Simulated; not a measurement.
A set of 12 reactions (hydrogenolysis), with CCSD(T)/CBS values in kJ/mol:

| reaction | ΔE |
| --- | --- |
| `NCNCO` + H₂ → `CNCO` + NH₃ | -70.8 |
| `N[Si](O)(Cl)Br` + H₂ → `N[SiH](O)Br` + HCl | 81.3 |
| `[CH3][Ge]([SH])([Cl])[Cl]` + H₂ → `[CH3][GeH]([Cl])[Cl]` + H₂S | 31.7 |
| `C[O][Ge][NH2]` + H₂ → `[NH2][GeH]` + CH₃OH | 73.2 |
| `C#[C][GeH2][CH3]` + H₂ → `[CH3][GeH3]` + `C#C` | 3.1 |
| `B[CH](C)[GeH3]` + H₂ → `C[CH2][GeH3]` + BH₃ | 9.5 |
| `CC(=O)CC=O` + H₂ → `CC(C)=O` + `C=O` | -33.2 |
| `CC1OCCCO1` + H₂ → `C1COCOC1` + CH₄ | -60.6 |
| `CC(=O)CC=O` + H₂ → `O=CCC=O` + CH₄ | -33.0 |
| `F[SiH]1[SiH2][Se]1` + H₂ → `[SiH2]1[SiH2][Se]1` + H–F | 101.7 |
| `C[SiH](Cl)S[SiH2]Cl` + H₂ → `C[SiH2]S[SiH2]Cl` + HCl | 89.4 |
| `F[SiH2]N[SiH2][SiH3]` + H₂ → `F[SiH2]N[SiH3]` + SiH₄ | -23.4 |

Program: an electronic-structure code. Geometries: PBE0-D4/def2-TZVP. ΔE: electronic, gas phase. CBS: MP2 limit from def2 TZ/QZ plus the TZ coupled-cluster correction, frozen cores. This one scheme is used for every species. DFT in def2-TZVPP. For Br, Ge, Se outer-core shells are correlated without core-valence functions, which leaves a few kJ/mol of doubt a bond. Scalar relativity is left out up to krypton. One conformer a species, not always the lowest.

Give the mean, mean absolute and largest difference (level minus CCSD(T)/CBS, kJ/mol) for: r2SCAN-D4, PBE0-D4, ωB97X-V, ωB97M-V, B2PLYP, PBE, r2SCAN, PBE0, HF/def2-TZVPP, MP2/def2-TZVPP, CCSD(T)/def2-TZVPP, HF/def2-QZVPP, SCS-MP2/def2-QZVPP, HF/CBS(def2). (An estimate is asked.)

The calculation gave: 
```csv
level,mean,mean absolute,largest
r2SCAN-D4,4.9,5.2,9.5
PBE0-D4,0.1,3.5,9.2
ωB97X-V,-1.1,2.6,-6.6
ωB97M-V,-0.2,2.1,-5.0
B2PLYP,-4.5,5.3,-9.7
PBE,-1.6,5.3,9.1
r2SCAN,3.3,4.2,9.2
PBE0,-5.2,5.7,-12.0
HF/def2-TZVPP,-21.8,21.8,-45.8
MP2/def2-TZVPP,4.3,5.0,10.8
CCSD(T)/def2-TZVPP,-2.0,2.6,-6.4
HF/def2-QZVPP,-21.8,22.0,-46.0
SCS-MP2/def2-QZVPP,-0.6,3.2,-9.1
HF/CBS(def2),-21.9,22.0,-46.0
```

The largest T1 diagnostic in the set is 0.016, for `O=CCC=O` (customary mark 0.02).

CCSD(T)/CBS is a level of theory with its own doubt, and the functionals carry their triple-zeta basis error, so these figures describe this set and don't rank the functionals.

Wall-clock times of runs on species here (2 to 17 atoms): PBE0-D4/def2-TZVPP single point (34 runs), 0.05 to 17 s each on 2 to 4 threads, plus one NVIDIA H100 GPU for 3 of the runs; B97M-V/def2-TZVPP single point (27 runs), 0.15 to 28 s each on 2 to 4 threads; PBE0-D4/def2-TZVP relaxation (34 runs), 0.15 s to 3.4 min each on 2 to 4 threads, plus one NVIDIA H100 GPU for 5 of the runs; PBE0-D4/def2-TZVP vibrational analysis (27 runs), 0.15 s to 6 min each on 2 to 4 threads, plus one NVIDIA H100 GPU for 2 of the runs. They ran on various AMD EPYC, Arm Neoverse and Intel Xeon processors (where recorded). Some hosts and some GPUs were shared, so the times are rough. The program was a development build.
